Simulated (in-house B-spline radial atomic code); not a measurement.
Whole-atom quantities along the 19-electron series, configuration [Ar] 3d1. Computed with an all-electron radial atomic-structure program (B-spline basis): non-relativistic Hartree-Fock, average of the configuration, point nuclei.

This level leaves out relativity, spin-orbit splitting included, which matters for heavy ions.

```json
{"ion": "Er49+", "Z": "68", "E/Z² (Eh)": "-2.226", "Σ<r²> (bohr²)": "0.53711", "n(0)/Z³ (bohr⁻³)": "0.7136", "Lamb diamagnetic shielding (ppm)": "5686.99", "repulsion over attraction": "0.05511"}
{"ion": "Tm50+", "Z": "69", "E/Z² (Eh)": "-2.2297", "Σ<r²> (bohr²)": "0.51937", "n(0)/Z³ (bohr⁻³)": "0.71396", "Lamb diamagnetic shielding (ppm)": "5775.75", "repulsion over attraction": "0.054351"}
{"ion": "Yb51+", "Z": "70", "E/Z² (Eh)": "-2.2334", "Σ<r²> (bohr²)": "0.5025", "n(0)/Z³ (bohr⁻³)": "0.7143", "Lamb diamagnetic shielding (ppm)": "5864.51", "repulsion over attraction": "0.053613"}
{"ion": "Lu52+", "Z": "71", "E/Z² (Eh)": "-2.2369", "Σ<r²> (bohr²)": "0.48644", "n(0)/Z³ (bohr⁻³)": "0.71464", "Lamb diamagnetic shielding (ppm)": "5953.27", "repulsion over attraction": "0.052894"}
{"ion": "Hf53+", "Z": "72", "E/Z² (Eh)": "-2.2404", "Σ<r²> (bohr²)": "0.47114", "n(0)/Z³ (bohr⁻³)": "0.71497", "Lamb diamagnetic shielding (ppm)": "6042.03", "repulsion over attraction": "0.052195"}
{"ion": "Ta54+", "Z": "73", "E/Z² (Eh)": "-2.2438", "Σ<r²> (bohr²)": "0.45655", "n(0)/Z³ (bohr⁻³)": "0.71529", "Lamb diamagnetic shielding (ppm)": "6130.78", "repulsion over attraction": "0.051513"}
{"ion": "W55+", "Z": "74", "E/Z² (Eh)": "-2.2471", "Σ<r²> (bohr²)": "0.44263", "n(0)/Z³ (bohr⁻³)": "0.7156", "Lamb diamagnetic shielding (ppm)": "6219.54", "repulsion over attraction": "0.050849"}
{"ion": "Re56+", "Z": "75", "E/Z² (Eh)": "-2.2503", "Σ<r²> (bohr²)": "0.42934", "n(0)/Z³ (bohr⁻³)": "0.7159", "Lamb diamagnetic shielding (ppm)": "6308.3", "repulsion over attraction": "0.050202"}
{"ion": "Os57+", "Z": "76", "E/Z² (Eh)": "-2.2534", "Σ<r²> (bohr²)": "0.41664", "n(0)/Z³ (bohr⁻³)": "0.7162", "Lamb diamagnetic shielding (ppm)": "6397.06", "repulsion over attraction": "0.049571"}
{"ion": "Ir58+", "Z": "77", "E/Z² (Eh)": "-2.2565", "Σ<r²> (bohr²)": "0.4045", "n(0)/Z³ (bohr⁻³)": "0.71649", "Lamb diamagnetic shielding (ppm)": "6485.81", "repulsion over attraction": "0.048955"}
{"ion": "Pt59+", "Z": "78", "E/Z² (Eh)": "-2.2595", "Σ<r²> (bohr²)": "0.39288", "n(0)/Z³ (bohr⁻³)": "0.71677", "Lamb diamagnetic shielding (ppm)": "6574.57", "repulsion over attraction": "0.048354"}
{"ion": "Au60+", "Z": "79", "E/Z² (Eh)": "-2.2624", "Σ<r²> (bohr²)": "0.38176", "n(0)/Z³ (bohr⁻³)": "0.71704", "Lamb diamagnetic shielding (ppm)": "6663.32", "repulsion over attraction": "0.047768"}
{"ion": "Hg61+", "Z": "80", "E/Z² (Eh)": "-2.2652", "Σ<r²> (bohr²)": "0.3711", "n(0)/Z³ (bohr⁻³)": "0.71731", "Lamb diamagnetic shielding (ppm)": "6752.08", "repulsion over attraction": "0.047196"}
{"ion": "Tl62+", "Z": "81", "E/Z² (Eh)": "-2.268", "Σ<r²> (bohr²)": "0.36088", "n(0)/Z³ (bohr⁻³)": "0.71757", "Lamb diamagnetic shielding (ppm)": "6840.84", "repulsion over attraction": "0.046637"}
{"ion": "Pb63+", "Z": "82", "E/Z² (Eh)": "-2.2707", "Σ<r²> (bohr²)": "0.35108", "n(0)/Z³ (bohr⁻³)": "0.71783", "Lamb diamagnetic shielding (ppm)": "6929.59", "repulsion over attraction": "0.046092"}
{"ion": "Bi64+", "Z": "83", "E/Z² (Eh)": "-2.2734", "Σ<r²> (bohr²)": "0.34168", "n(0)/Z³ (bohr⁻³)": "0.71808", "Lamb diamagnetic shielding (ppm)": "7018.35", "repulsion over attraction": "0.045559"}
{"ion": "Po65+", "Z": "84", "E/Z² (Eh)": "-2.2759", "Σ<r²> (bohr²)": "0.33265", "n(0)/Z³ (bohr⁻³)": "0.71833", "Lamb diamagnetic shielding (ppm)": "7107.1", "repulsion over attraction": "0.045038"}
{"ion": "At66+", "Z": "85", "E/Z² (Eh)": "-2.2785", "Σ<r²> (bohr²)": "0.32397", "n(0)/Z³ (bohr⁻³)": "0.71856", "Lamb diamagnetic shielding (ppm)": "7195.86", "repulsion over attraction": "0.044528"}
```

**Question.** With what power of Z does the column «Σ<r²> (bohr²)» change over this range?

**Answer.** A fit of the logarithm of its size against log Z from Z = 68 to 85 has slope -2.26. Unscreened non-relativistic hydrogenic orbitals would give -2.

Cost: 18 timed runs behind this took 0.03 to 0.1 s of wall time each (median 0.04 s), on one thread (processor not recorded).
